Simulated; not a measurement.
Question: Coulomb parameter of the 5f shell of the uranium ion U2+ in the model configuration [Rn] 5f3 7s1, as a second difference U = [E(n + 1) + E(n - 1) - 2 E(n)] / (1)^2 with all orbitals relaxed. "Bare": the charge of the atom changes with n. "Screened": the 7s shell takes up the change at fixed total charge, which measures U(5f,5f) + U(7s,7s) - 2 U(5f,7s). Calculated with a radial shooting solver on a logarithmic mesh with Libxc functionals: Dirac Kohn-Sham, LDA (Slater exchange, Perdew-Wang correlation), spin-unpolarised, spherical densities, finite nucleus; open shells are shared between the two j in proportion to 2j + 1; Fermi nuclear charge, rms radius 5.8571 fm. Estimate both.

Answer: U(bare) = 12.250 eV, U(screened by 7s) = 3.188 eV.

Timing: 5 timed runs behind this needed 0.2 to 0.21 s of wall time each (median 0.21 s), on one thread (processor not recorded).
